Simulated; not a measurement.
Spin states of [AlH2]+ ([AlH2+]). Each multiplicity (1, 3) was relaxed separately from this start (or a copy with other small noise):

```xyz
3

Al     0.0047    -0.0086    -0.0069
H      0.2413    -1.5182     0.0890
H     -0.2460     1.5268    -0.0821
```

Charge 1. Energies are electronic, without zero-point terms. Only these multiplicities were tried. The multiplicity alone is fixed; the spatial state is the one that the search reached.

Give the order of the spin states from PBE/cc-pVTZ (unrestricted).

Singlet < triplet. The singlet lies lowest; the triplet follows 63.0 kcal/mol above it.

```tsv
state	ΔE (kcal/mol)	<S²>	point group	bonding	Hessian
singlet	0.0	0.00	D∞h	same bonds, linear	minimum
triplet	63.0	2.01	C2v	same bonds, bent, 63°, with the ligands H···H only 1.83 Å apart	minimum
```

- singlet: distances Al1–H2 1.566 Å, Al1–H3 1.567 Å; angles at Al1 180°.
- triplet: distances Al1–H2 1.742 Å, Al1–H3 1.742 Å; angles at Al1 63°.
